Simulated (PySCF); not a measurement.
[Hf(F)(OCH3)3], neutral singlet in the gas phase. 

Cartesian coordinates (Å):
```xyz
17

Hf     0.2164     0.1637     0.1340
F     -0.0248     1.9657    -0.5286
O      1.5581     0.1904     1.5257
C      2.5109     0.1390     2.5362
H      3.2083     0.9931     2.4640
H      3.1059    -0.7908     2.4764
H      2.0349     0.1736     3.5332
O     -1.4694    -0.4655     0.8410
C     -2.6449    -0.9870     1.3678
H     -2.9771    -1.8746     0.7987
H     -3.4574    -0.2388     1.3335
H     -2.5084    -1.2913     2.4218
O      0.7907    -0.9609    -1.3298
C      1.2111    -1.8199    -2.3381
H      1.2925    -1.2855    -3.3020
H      0.4992    -2.6549    -2.4723
H      2.2015    -2.2524    -2.1056
```
Charge 0, multiplicity 1.

All levels are single points at this geometry (r2SCAN-D4/def2-SVP); Pople sets use spherical d functions. Orbital energies aren't observables, and empty levels follow the basis.

```
level                                     HOMO (eV)  LUMO (eV)  gap (eV)  dipole (D)  vertical IE, Delta-SCF (eV)
----------------------------------------  ---------  ---------  --------  ----------  ---------------------------
B3LYP-D3(BJ)/def2-TZVP in PySCF               -7.62      -0.28      7.34        2.69                            –
TPSSh-D3(BJ)/def2-TZVP in PySCF               -7.02      -0.20      6.82        2.65                            –
B3LYP/6-311+G** (LANL2DZ on Hf) in PySCF      -7.69      -0.41      7.28        3.03                            –
B3LYP/LANL2DZ in PySCF                        -7.39       0.26      7.65        3.50                            –
M06-2X/6-31G* (LANL2DZ on Hf) in PySCF        -9.20       0.84     10.03        2.86                            –
SVWN5/6-31G* (LANL2DZ on Hf) in PySCF         -6.18      -0.44      5.74        2.83                            –
```
